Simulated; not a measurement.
The indium ion In3+, configuration [Kr] 4d10. Calculated with a radial shooting solver on a logarithmic mesh with Libxc functionals: non-relativistic Kohn-Sham, exchange-only LDA, spin-polarised, spherical densities, point nucleus; relativity is left out, which matters for an element this heavy.

Unscreened Slater integrals over Kohn-Sham orbitals (cm^-1). They are taken over the spin-up orbitals.

| integral | value |
|---|---|
| F0(4d,4d) | 173290 |
| F2(4d,4d) | 86566 |
| F4(4d,4d) | 56784 |
| F0(4d,4p) | 189680 |
| F2(4d,4p) | 94846 |
| G1(4d,4p) | 120480 |
| G3(4d,4p) | 73902 |
| F0(4d,4s) | 194220 |
| G2(4d,4s) | 90945 |
| F0(4d,3d) | 234150 |
| F2(4d,3d) | 47732 |
| F4(4d,3d) | 21291 |
| G0(4d,3d) | 14901 |
| G2(4d,3d) | 17467 |
| G4(4d,3d) | 13352 |
| F0(4p,4p) | 211380 |
| F2(4p,4p) | 110650 |
| F0(4p,4s) | 217620 |
| G1(4p,4s) | 148390 |
| F0(4p,3d) | 274520 |
| F2(4p,3d) | 65006 |
| G1(4p,3d) | 20525 |
| G3(4p,3d) | 20072 |
| F0(4s,4s) | 224500 |
| F0(4s,3d) | 287760 |
| G2(4s,3d) | 22308 |
| F0(3d,3d) | 614290 |
| F2(3d,3d) | 307230 |
| F4(3d,3d) | 196260 |

Run time: the run behind this took 0.26 s (wall time) on one thread (processor not recorded).
